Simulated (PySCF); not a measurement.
Zn(Me)(SMe), SMILES C[S][Zn][CH3] (C2H6SZn) (B3LYP/def2-SVP optimised geometry):

```
10

Zn     0.082     0.588     0.000
C     -1.870     0.623    -0.036
H     -2.236     1.638    -0.260
H     -2.286     0.318     0.938
H     -2.263    -0.061    -0.805
S      2.286     0.588     0.000
C      2.651    -0.638     1.332
H      2.268    -0.314     2.312
H      3.746    -0.710     1.402
H      2.259    -1.638     1.098
```

Method: B3LYP/def2-TZVP run with PySCF 2.14.0.

Task: What are the frontier orbital energies and the dipole moment?

Result: HOMO-2 -8.57 eV, HOMO-1 -7.14 eV, HOMO -6.26 eV, LUMO -0.83 eV, LUMO+1 -0.50 eV; dipole moment 1.74 D.

On the same geometry PBE/def2-TZVP in PySCF gives HOMO-2 -7.58 eV, HOMO-1 -6.27 eV, HOMO -5.33 eV, LUMO -1.33 eV, LUMO+1 -0.99 eV; dipole moment 1.73 D.

Meta-Löwdin charges at B3LYP/def2-TZVP: Zn1 1.03, C2 -0.81, H3 0.12, H4 0.11, H5 0.12, S6 -0.57, C7 -0.37, H8 0.12, H9 0.13, H10 0.12.
